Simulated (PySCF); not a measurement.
Isomers of C4H17N3Si3.

All values: PBE0/pcSseg-1 (PySCF) at PBE0-D3(BJ)/def2-SVP geometries, gas phase, one conformer each.

(1) Rank by dipole moment, highest first.
A. `[CH3:1][C:2]([CH3:3])([CH3:4])[N:5]1[SiH2:6][NH:7][SiH2:8][NH:9][SiH2:10]1` with C2–N5–Si6–N7 -130°, N5–Si6–N7–Si8 -58°, Si6–N7–Si8–N9 18°, N7–Si8–N9–Si10 42°
B. `[NH2:1][SiH2:2][N:3]([SiH3:4])[SiH2:5][N:6]1[CH2:7][CH2:8][CH2:9][CH2:10]1` with H–N1–Si2–N3 -136° and 75°, N1–Si2–N3–Si4 -102°, Si2–N3–Si5–N6 -112°, N3–Si5–N6–C7 -137°, Si5–N6–C7–C8 -122°, N6–C7–C8–C9 -22°, C7–C8–C9–C10 -1°, C8–C9–C10–N6 24°
C. `[CH3:1][CH2:2][CH2:3][Si@@H:4]1[NH:5][SiH2:6][NH:7][Si@@H:8]([CH3:9])[NH:10]1` with C1–C2–C3–Si4 -65°, C2–C3–Si4–N5 -162°, C3–Si4–N5–Si6 -168°, Si4–N5–Si6–N7 9°, N5–Si6–N7–Si8 40°, Si6–N7–Si8–C9 -163°

(2) Rank by the highest IAO charge on any atom, highest value first.
A. `[CH3:1][CH2:2][CH2:3][Si@@H:4]1[NH:5][SiH2:6][NH:7][Si@H:8]([CH3:9])[NH:10]1` with C1–C2–C3–Si4 178°, C2–C3–Si4–N5 174°
B. `[CH3:1][C:2]([CH3:3])([CH3:4])[N:5]1[SiH2:6][NH:7][SiH2:8][NH:9][SiH2:10]1` with C2–N5–Si6–N7 -130°, N5–Si6–N7–Si8 -58°, Si6–N7–Si8–N9 18°, N7–Si8–N9–Si10 42°
C. `[NH2:1][SiH2:2][N:3]([SiH3:4])[SiH2:5][N:6]1[CH2:7][CH2:8][CH2:9][CH2:10]1` with H–N1–Si2–N3 -136° and 75°, N1–Si2–N3–Si4 -102°, Si2–N3–Si5–N6 -112°, N3–Si5–N6–C7 -137°, Si5–N6–C7–C8 -122°, N6–C7–C8–C9 -22°, C7–C8–C9–C10 -1°, C8–C9–C10–N6 24°
D. `[CH3:1][CH:2]([CH3:3])[Si@@H:4]1[NH:5][SiH2:6][NH:7][Si@@H:8]([CH3:9])[NH:10]1` with C1–C2–Si4–N5 55°, C2–Si4–N5–Si6 -159°, Si4–N5–Si6–N7 40°, N5–Si6–N7–Si8 7°, Si6–N7–Si8–C9 -164°

Answers

(1) B (2.17 D), C (1.02 D), A (0.83 D).

(2) A (+1.168 e), D (+1.137 e), B (+0.996 e), C (+0.973 e).

All values together:

```json
{"SMILES": "CC(C)(C)N1[SiH2]N[SiH2]N[SiH2]1", "μ (D)": "0.83", "HOMO (eV)": "-6.65", "LUMO (eV)": "0.60", "lowest IAO charge (e)": "-0.943 (N)", "highest IAO charge (e)": "+0.996 (Si)", "lowest Hirshfeld charge (e)": "-0.333 (N)", "highest Hirshfeld charge (e)": "+0.395 (Si)"}
{"SMILES": "N[SiH2]N([SiH3])[SiH2]N1CCCC1", "μ (D)": "2.17", "HOMO (eV)": "-6.33", "LUMO (eV)": "0.53", "lowest IAO charge (e)": "-1.036 (N)", "highest IAO charge (e)": "+0.973 (Si)", "lowest Hirshfeld charge (e)": "-0.348 (N)", "highest Hirshfeld charge (e)": "+0.386 (Si)"}
{"SMILES": "CCC[Si@@H]1N[SiH2]N[Si@H](C)N1", "μ (D)": "0.93", "HOMO (eV)": "-6.86", "LUMO (eV)": "0.81", "lowest IAO charge (e)": "-0.950 (N)", "highest IAO charge (e)": "+1.168 (Si)", "lowest Hirshfeld charge (e)": "-0.331 (N)", "highest Hirshfeld charge (e)": "+0.426 (Si)"}
{"SMILES": "CC(C)[Si@@H]1N[SiH2]N[Si@@H](C)N1", "μ (D)": "1.02", "HOMO (eV)": "-6.90", "LUMO (eV)": "0.86", "lowest IAO charge (e)": "-0.954 (N)", "highest IAO charge (e)": "+1.137 (Si)", "lowest Hirshfeld charge (e)": "-0.338 (N)", "highest Hirshfeld charge (e)": "+0.413 (Si)"}
{"SMILES": "CCC[Si@@H]1N[SiH2]N[Si@@H](C)N1", "μ (D)": "1.02", "HOMO (eV)": "-6.95", "LUMO (eV)": "0.93", "lowest IAO charge (e)": "-0.952 (N)", "highest IAO charge (e)": "+1.147 (Si)", "lowest Hirshfeld charge (e)": "-0.338 (N)", "highest Hirshfeld charge (e)": "+0.420 (Si)"}
```

Conformers: `[CH3:1][C:2]([CH3:3])([CH3:4])[N:5]1[SiH2:6][NH:7][SiH2:8][NH:9][SiH2:10]1` with C2–N5–Si6–N7 -130°, N5–Si6–N7–Si8 -58°, Si6–N7–Si8–N9 18°, N7–Si8–N9–Si10 42°; `[NH2:1][SiH2:2][N:3]([SiH3:4])[SiH2:5][N:6]1[CH2:7][CH2:8][CH2:9][CH2:10]1` with H–N1–Si2–N3 -136° and 75°, N1–Si2–N3–Si4 -102°, Si2–N3–Si5–N6 -112°, N3–Si5–N6–C7 -137°, Si5–N6–C7–C8 -122°, N6–C7–C8–C9 -22°, C7–C8–C9–C10 -1°, C8–C9–C10–N6 24°; `[CH3:1][CH2:2][CH2:3][Si@@H:4]1[NH:5][SiH2:6][NH:7][Si@H:8]([CH3:9])[NH:10]1` with C1–C2–C3–Si4 178°, C2–C3–Si4–N5 174°; `[CH3:1][CH:2]([CH3:3])[Si@@H:4]1[NH:5][SiH2:6][NH:7][Si@@H:8]([CH3:9])[NH:10]1` with C1–C2–Si4–N5 55°, C2–Si4–N5–Si6 -159°, Si4–N5–Si6–N7 40°, N5–Si6–N7–Si8 7°, Si6–N7–Si8–C9 -164°; `[CH3:1][CH2:2][CH2:3][Si@@H:4]1[NH:5][SiH2:6][NH:7][Si@@H:8]([CH3:9])[NH:10]1` with C1–C2–C3–Si4 -65°, C2–C3–Si4–N5 -162°, C3–Si4–N5–Si6 -168°, Si4–N5–Si6–N7 9°, N5–Si6–N7–Si8 40°, Si6–N7–Si8–C9 -163°.

Run times: 5 timed runs behind this (PBE0/pcSseg-1 NMR shielding; inputs of 27 atoms) took 3.3 to 4.2 min of wall time each (median 3.9 min), on one thread of AMD EPYC or Intel Xeon at 2.5 GHz. The hosts were shared with other jobs, which can slow a run.
